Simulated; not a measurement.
Sg3+, 103 electrons, occupied as [Rn] 5f14 6d3. All-electron calculation, scalar-relativistic Kohn-Sham, r2SCAN, spin-unpolarised, spherical densities, finite nucleus; meta-GGA in the generalised Kohn-Sham scheme; Fermi nuclear charge, rms radius 5.97 fm (estimated from 0.836 A^(1/3) + 0.57 fm). Program: a radial shooting solver on a logarithmic mesh with Libxc functionals.

Radial electron density D(r) = 4 pi r^2 rho(r):

r (bohr),D(r) (e/bohr)
0.0007684,36.40
0.00105,51.24
0.001446,70.86
0.001991,94.66
0.00272,120.1
0.003745,144.2
0.005158,159.8
0.007047,161.0
0.009704,148.8
0.01336,138.3
0.01826,152.4
0.02514,194.0
0.03462,218.1
0.0473,191.0
0.06514,174.6
0.08971,211.8
0.1226,189.4
0.1688,142.4
0.2324,165.0
0.3175,111.5
0.4373,62.42
0.6022,61.78
0.8293,38.28
1.133,20.63
1.56,9.350
2.149,2.827
2.935,0.6179
4.042,0.07285
5.567,0.002777

D(r) has 5 maxima, at r = 0.00615, 0.0341, 0.0980, 0.232, 0.538 bohr, and minima at 0.0136, 0.0601, 0.169, 0.451 bohr, inside which lie 1.79, 10.57, 30.35, 62.74 electrons.

Timing: the run behind this needed 0.24 s of wall time on one thread (processor not recorded).
